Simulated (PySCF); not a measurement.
**NMR parameters of PtCpH(PH3)**

PtCpH(PH3), C5H9PPt, point group C1.

Cartesian coordinates in Å; atom numbers follow the order of the lines, from 1:
```xyz
16

Pt    0.1937   -0.0123   -0.7029
C     1.6839   -0.2010    0.9772
C     0.7133   -1.2012    1.2967
C    -0.5021   -0.5287    1.5563
C    -0.2592    0.8893    1.5324
C     1.0886    1.0969    1.1999
H     2.7346   -0.3817    0.7546
H     0.8676   -2.2782    1.2782
H    -1.4513   -1.0025    1.8049
H    -0.9985    1.6644    1.7290
H     1.5937    2.0557    1.0999
H     1.1668    0.0533   -1.9184
P    -1.3485   -0.0384   -2.2610
H    -1.0044    0.3910   -3.5669
H    -2.5378    0.7273   -2.0980
H    -1.9746   -1.2680   -2.6154
```

GIAO calculations in PySCF 2.14.0 with density-fitted response routines on the PBE0-D3(BJ)/def2-SVP structure: isolated species, scalar relativity only through the core potential, equivalent atoms averaged; basis pcSseg-1 (def2-TZVP on Pt).

Task: Give the isotropic shieldings (ppm) with B3LYP, PBE0.

Result: 
| atoms | environment | B3LYP | PBE0 |
| --- | --- | --- | --- |
| P13 | phosphorus bonded to Pt, 3 H | 434.7 | 456.7 |
| C2/C3/C4/C5/C6 | carbon bonded to 2 C, Pt, H | 85.3 | 90.7 |
| H7/H8/H9/H10/H11 | hydrogen on a carbon bonded to 2 C, Pt | 25.86 | 25.67 |
| H14/H15/H16 | hydrogen on a phosphorus bonded to Pt | 26.74 | 26.64 |
| H12 | hydrogen on a Pt bonded to 5 C, P | 38.94 | 38.64 |
| HOMO–LUMO gap (eV) | – | 4.27 | 4.70 |

Task: And the chemical shifts, against references computed in the same way?

Result: 
```tsv
atoms	nucleus, reference	B3LYP	PBE0
P13	$^{31}$P, H3PO4	-137.3	-146.6
C2/C3/C4/C5/C6	$^{13}$C, TMS	93.9	93.7
H7/H8/H9/H10/H11	$^{1}$H, TMS	5.52	5.59
H14/H15/H16	$^{1}$H, TMS	4.64	4.63
H12	$^{1}$H, TMS	-7.56	-7.38
```

Task: Which part of the shielding of P13 depends on the functional?

Result: Diamagnetic: B3LYP 966, PBE0 966 ppm; paramagnetic: B3LYP -531, PBE0 -509 ppm. The diamagnetic part, set mainly by inner electrons, hardly moves; the paramagnetic part goes with low-lying magnetically allowed excitations and carries the spread.

Pt is described by an effective core potential, so it has no shielding of its own here; spin–orbit effects on the atoms bonded to it, which can be large, are absent, and the values of these neighbours are rough. The averaged C atoms aren't alike in the static structure (σ from 78 to 96 ppm); the average presumes fast exchange among these sites. Experimental scales use liquid or dissolved standards, which lie at an offset from isolated H3PO4.

Wall-clock times with 16 atoms in the input: B3LYP/pcSseg-1 Pt:def2-TZVP NMR shielding, 95 s; PBE0/pcSseg-1 Pt:def2-TZVP NMR shielding, 2.5 min. They ran on one thread of Intel Xeon at 2.5 GHz. The times give a sense of scale, and aren't a controlled comparison. The hosts were shared, so the times are rough.
